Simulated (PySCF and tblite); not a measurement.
Results of a calculation; reference values are marked as such.
3 regioisomers of C8H4F2O2:

```
isomer                                                                          SMILES
     A      [cH:1]1[cH:2][o:3][c:4](-[c:7]2[o:8][cH:9][cH:10][c:11]2[F:12])[c:5]1[F:6]
     B  [c:1]1([F:2])[cH:3][o:4][c:5](-[c:7]2[o:8][cH:9][c:10]([F:11])[cH:12]2)[cH:6]1
     C    [cH:1]1[cH:2][o:3][c:4](-[c:7]2[o:8][cH:9][c:10]([F:11])[cH:12]2)[c:5]1[F:6]
```

Each isomer is a Boltzmann average at 298.15 K over at most 7 conformers: GFN2-xTB geometries, energies PBE0/pcSseg-1 (D3(BJ) added where defined), GFN2-xTB thermal terms. Programs: PySCF with density fitting and tblite.

Equilibrium rotational constants and dipole components of each isomer's leading conformer, in random order:

```csv
set,A (MHz),B (MHz),C (MHz),abs μa,abs μb,abs μc (D)
P,1739,767,532,0.00,0.00,0.01
Q,3608,431,385,0.00,0.00,0.00
R,2387,559,453,1.91,1.02,0.00
```

Q: Match sets and isomers.

A: P is A (C2h), Q is B (C2h), R is C (Cs).

The whole study took 5.1 min on 1 thread of Arm Neoverse V1, on a host shared with other jobs (rough), peak memory 1.3 GiB, launched as `OMP_NUM_THREADS=1 python ens_run.py task.json out`.
